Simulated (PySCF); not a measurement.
The aim was a calculation of C$_{2}$H$_{10}$GeSi, singlet, geometry from GFN2-xTB with PySCF with CASSCF(8,7)/STO-3G.

The PySCF input:
```python
from pyscf import gto, scf, mcscf
import numpy

mol = gto.M(
    atom='''
Si    2.87917038   -0.35591965   -0.53568812
C     1.06604270    0.20316240   -0.65535764
C     0.19832672   -0.37826285    0.45773438
Ge   -1.68020026    0.21001359    0.30693960
H     3.64193693    0.24826569   -1.62856195
H     2.93433762   -1.81680384   -0.63007332
H     3.42507603    0.06958527    0.75540466
H     1.01172619    1.29425705   -0.61948776
H     0.65177143   -0.08988650   -1.62348385
H     0.23514976   -1.46908504    0.42870549
H     0.59065496   -0.07900537    1.43168675
H    -1.78603126    1.70203930    0.36408193
H    -2.55952631   -0.33978099    1.38782790
H    -2.27328868   -0.20654239   -1.00279405
''',
    basis='sto-3g',
    verbose=4,
)

mf = scf.RHF(mol)
mf.kernel()
mc = mcscf.CASSCF(mf, 7, 8)
mc.fix_spin_(ss=0.0)
mc.max_cycle_macro = 1
mc.kernel()
occ = numpy.linalg.eigvalsh(mc.fcisolver.make_rdm1(mc.ci, mc.ncas, mc.nelecas))[::-1]
ss = mc.fcisolver.spin_square(mc.ci, mc.ncas, mc.nelecas)[0]
print('natural occupations', occ.round(4), ' <S^2>', round(ss, 4))
```

What the program printed (banner, timings and long lists left out):

```
CAS (4e+4e, 7o), ncore = 30, nvir = 10
max_cycle_macro = 1
max_cycle_micro = 4
conv_tol = 1e-07
conv_tol_grad = None
orbital rotation max_stepsize = 0.02
orbital rotation threshold for CI restart = 0.01
augmented hessian ah_max_cycle = 30
augmented hessian ah_conv_tol = 1e-12
augmented hessian ah_linear dependence = 1e-14
augmented hessian ah_level shift = 1e-08
augmented hessian ah_start_tol = 2.5
augmented hessian ah_start_cycle = 3
augmented hessian ah_grad_trust_region = 3
kf_trust_region = 3
kf_interval = 4
ci_response_space = 4
ci_grad_trust_region = 3
with_dep4 0
natorb = False
canonicalization = True
sorting_mo_energy = False
ao2mo_level = 2
internal_rotation = False
******** <class 'pyscf.fci.addons.SpinPenaltyFCISolver'> ********
max. cycles = 50
conv_tol = 1e-08
davidson only = True
linear dependence = 1e-12
level shift = 0.001
max iter space = 12
nroots = 1
pspace_size = 400
spin = None
CASCI E = -2418.03442122594  S^2 = 0.0000000
Set conv_tol_grad to 0.000316228
macro iter   1 ( 21 JK    4 micro), CASSCF E = -2418.04237420902  dE = -7.95298308e-03  S^2 = 0.0000000
               |grad[o]|=0.0092  |grad[c]|=0.0303  |ddm|=0.0324  |maxRot[o]|=0.229
1-step CASSCF not converged,   1 macro ( 21 JK   4 micro) steps
CASSCF canonicalization
Density matrix diagonal elements [1.99992408 1.99236361 1.99609497 1.98426841 0.0135784  0.00572738
 0.00804315]
CASSCF energy = -2418.04237420902
CASCI E = -2418.04237420902  E(CI) = -9.80270608498131  S^2 = 0.0000000
natural occupations [2.     1.9973 1.9923 1.9831 0.0165 0.008  0.0028]  <S^2> 0.0
```

What went wrong, and how is it mended?

max_cycle_macro is too small. The run doesn't converge: `1-step CASSCF not converged,   1 macro ( 21 JK   4 micro) steps`. Mend: leave the default.
```diff
 mc.fix_spin_(ss=0.0)
-mc.max_cycle_macro = 1
 mc.kernel()
```
The mended run converges to -2418.06948 Eh.
